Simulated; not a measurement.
Br4Ti (SMILES [Br][Ti]([Br])([Br])[Br]), singlet, geometry from GFN2-xTB (such geometries of metal compounds can be far from the true shape). Base run: HF/3-21G run with an electronic-structure code.

Geometry (Å):
```xyz
5

Ti     0.0000     0.0000     0.0000
Br     1.8379    -0.5314    -1.3519
Br     0.7223     0.3364     2.2030
Br    -1.0155     1.9553    -0.7960
Br    -1.5448    -1.7603    -0.0551
```
All else is at the program's defaults.
Base energy -11084.72679 Eh.

The base run was repeated with changes; each row names its change, and settings that it needs were set with it.

```
change                         ΔE vs base (kcal/mol)  <S^2>                outcome
-----------------------------  ---------------------  -----  ---------------------
base                                           0.000  0.000              converged
charge = -1; multiplicity = 2                    [?]    [?]              converged
charge = 1; multiplicity = 4                       -      -  cut at the time limit
reference = unrestricted                       0.000  0.000              converged
charge = 1; multiplicity = 2                       -      -  cut at the time limit
charge = 0; multiplicity = 3                       -      -  cut at the time limit
```

Complete the blanks.


- charge = -1; multiplicity = 2, ΔE vs base (kcal/mol): -109.0
- charge = -1; multiplicity = 2, <S^2>: 0.754

All states are at the same geometry, so the differences are vertical. Another spin state of an ion may lie lower. Anions depend strongly on diffuse functions, and one that lies above the neutral species isn't bound at this level. A row whose <S^2> is well above S(S+1) is a mixture of spin states.
